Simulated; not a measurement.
Born–Oppenheimer molecular dynamics of H4NSn (6 atoms, charge -1, multiplicity 1). It goes on from the last frame of an earlier run, with new velocities.

The calculation used RKS BHLYP-D4/def2-SVP.

* ensemble: NVE (velocity Verlet)
* time step: 0.5 fs
* steps asked: 150
* starting velocities drawn for: 300 K
* masses: H 2.014 u
* seed: 703620

Frames 5 fs apart, positions in Å, forces in eV/Å.

Velocities at 5.0 fs (Å/ps):

```
N -1.61 -5.11 -0.05
Sn 0.20 0.06 -0.27
H 4.73 9.77 5.51
H 7.67 0.60 -8.51
H -15.07 -3.51 -8.71
H 1.84 25.35 27.68
```

```xyz
6
Properties=species:S:1:pos:R:3:forces:R:3 time_fs=5.0 energy_less_start_eV=-0.076 T=447
N -0.085 -1.608 0.488 -0.13 0.00 -0.11
Sn -0.110 0.259 -0.153 0.64 0.46 -0.22
H 0.789 -1.702 1.011 0.04 0.02 0.08
H -1.340 0.581 -1.321 -0.58 -0.06 0.19
H 1.090 1.014 -1.232 0.40 -0.26 -0.04
H -0.013 1.670 0.947 -0.37 -0.15 0.10
6
Properties=species:S:1:pos:R:3:forces:R:3 time_fs=10.0 energy_less_start_eV=0.056 T=191
N -0.091 -1.632 0.488 0.52 0.55 0.14
Sn -0.108 0.260 -0.154 0.25 0.73 0.33
H 0.796 -1.655 1.032 -0.49 -0.14 -0.21
H -1.337 0.581 -1.349 -0.52 -0.06 0.37
H 1.043 0.983 -1.277 0.55 -0.14 0.06
H -0.025 1.767 1.071 -0.31 -0.94 -0.69
6
Properties=species:S:1:pos:R:3:forces:R:3 time_fs=15.0 energy_less_start_eV=0.053 T=198
N -0.090 -1.647 0.489 -0.30 0.94 -0.48
Sn -0.106 0.263 -0.155 -0.13 0.46 0.21
H 0.762 -1.623 1.040 0.42 -0.29 0.39
H -1.395 0.574 -1.334 -0.18 -0.06 0.53
H 1.060 0.935 -1.313 0.36 -0.08 0.22
H -0.074 1.758 1.119 -0.17 -0.97 -0.87
6
Properties=species:S:1:pos:R:3:forces:R:3 time_fs=20.0 energy_less_start_eV=-0.135 T=561
N -0.092 -1.647 0.484 0.39 0.85 0.01
Sn -0.104 0.266 -0.155 -0.21 -0.18 -0.16
H 0.755 -1.625 1.080 -0.29 -0.25 -0.11
H -1.475 0.560 -1.258 0.10 -0.03 0.44
H 1.118 0.877 -1.324 0.04 -0.02 0.31
H -0.144 1.637 1.068 -0.02 -0.37 -0.49
6
Properties=species:S:1:pos:R:3:forces:R:3 time_fs=25.0 energy_less_start_eV=-0.109 T=511
N -0.089 -1.632 0.478 0.22 0.42 0.02
Sn -0.102 0.269 -0.156 0.00 -1.67 -1.06
H 0.725 -1.654 1.114 -0.20 -0.09 -0.13
H -1.545 0.542 -1.132 0.13 -0.01 0.06
H 1.183 0.817 -1.300 -0.18 0.11 0.23
H -0.218 1.484 0.970 0.03 1.24 0.88
6
Properties=species:S:1:pos:R:3:forces:R:3 time_fs=30.0 energy_less_start_eV=-0.045 T=387
N -0.083 -1.610 0.472 -0.40 -0.03 -0.31
Sn -0.101 0.268 -0.158 0.13 -1.70 -0.65
H 0.678 -1.696 1.137 0.36 0.02 0.23
H -1.601 0.524 -0.999 0.03 0.02 -0.34
H 1.227 0.770 -1.249 -0.23 0.26 0.05
H -0.288 1.465 0.965 0.11 1.42 1.02
6
Properties=species:S:1:pos:R:3:forces:R:3 time_fs=35.0 energy_less_start_eV=-0.059 T=414
N -0.081 -1.589 0.463 0.22 -0.62 0.48
Sn -0.099 0.264 -0.162 -0.31 0.05 0.98
H 0.658 -1.733 1.174 -0.28 0.24 -0.47
H -1.652 0.508 -0.904 0.13 0.05 -0.48
H 1.245 0.754 -1.192 -0.15 0.38 -0.14
H -0.343 1.597 1.065 0.39 -0.11 -0.37
6
Properties=species:S:1:pos:R:3:forces:R:3 time_fs=40.0 energy_less_start_eV=0.092 T=123
N -0.078 -1.577 0.459 -0.44 -0.63 -0.08
Sn -0.098 0.261 -0.164 -0.67 0.86 1.49
H 0.620 -1.746 1.171 0.41 0.10 0.16
H -1.685 0.498 -0.865 0.33 0.06 -0.44
H 1.246 0.783 -1.152 -0.07 0.38 -0.26
H -0.354 1.727 1.132 0.44 -0.77 -0.86
6
Properties=species:S:1:pos:R:3:forces:R:3 time_fs=45.0 energy_less_start_eV=0.060 T=185
N -0.081 -1.577 0.456 -0.18 -0.74 0.18
Sn -0.099 0.259 -0.163 -0.55 1.22 1.30
H 0.620 -1.745 1.176 0.19 0.15 -0.07
H -1.681 0.495 -0.878 0.33 0.05 -0.40
H 1.236 0.856 -1.141 -0.13 0.20 -0.23
H -0.314 1.770 1.101 0.34 -0.88 -0.79
6
Properties=species:S:1:pos:R:3:forces:R:3 time_fs=50.0 energy_less_start_eV=-0.127 T=545
N -0.087 -1.589 0.455 0.21 -0.63 0.45
Sn -0.100 0.259 -0.160 -0.11 1.00 0.64
H 0.641 -1.727 1.173 -0.17 0.17 -0.36
H -1.639 0.499 -0.939 0.14 0.03 -0.36
H 1.210 0.951 -1.157 -0.20 -0.09 -0.14
H -0.234 1.712 0.980 0.12 -0.48 -0.23
6
Properties=species:S:1:pos:R:3:forces:R:3 time_fs=55.0 energy_less_start_eV=-0.100 T=493
N -0.091 -1.611 0.461 -0.33 -0.03 -0.29
Sn -0.102 0.261 -0.155 0.14 -0.51 -0.78
H 0.655 -1.692 1.140 0.44 -0.06 0.32
H -1.580 0.506 -1.043 0.00 0.00 -0.20
H 1.163 1.036 -1.191 -0.11 -0.35 -0.12
H -0.141 1.608 0.841 -0.14 0.95 1.07
6
Properties=species:S:1:pos:R:3:forces:R:3 time_fs=60.0 energy_less_start_eV=-0.038 T=373
N -0.097 -1.634 0.464 0.53 0.39 0.27
Sn -0.103 0.263 -0.152 0.04 -0.89 -1.36
H 0.702 -1.661 1.127 -0.37 -0.12 -0.28
H -1.519 0.513 -1.168 0.02 -0.02 0.15
H 1.103 1.081 -1.239 0.03 -0.48 -0.05
H -0.062 1.605 0.818 -0.25 1.12 1.27
```

Of the whole run (75 fs, mean temperature of the second half 323 K): The conserved energy stayed within 0.075 meV per atom of its start (net change 0.0017 meV per atom), so the integration is sound. A run of 0.075 ps of so small a system gives no equilibrium averages. Limits of this set-up: an anion without diffuse functions, the dipole of an ion depends on the origin.

Time of the run: 3.5 min on 1 thread of Arm Neoverse V2, with other jobs on the host, peak memory 0.22 GiB.
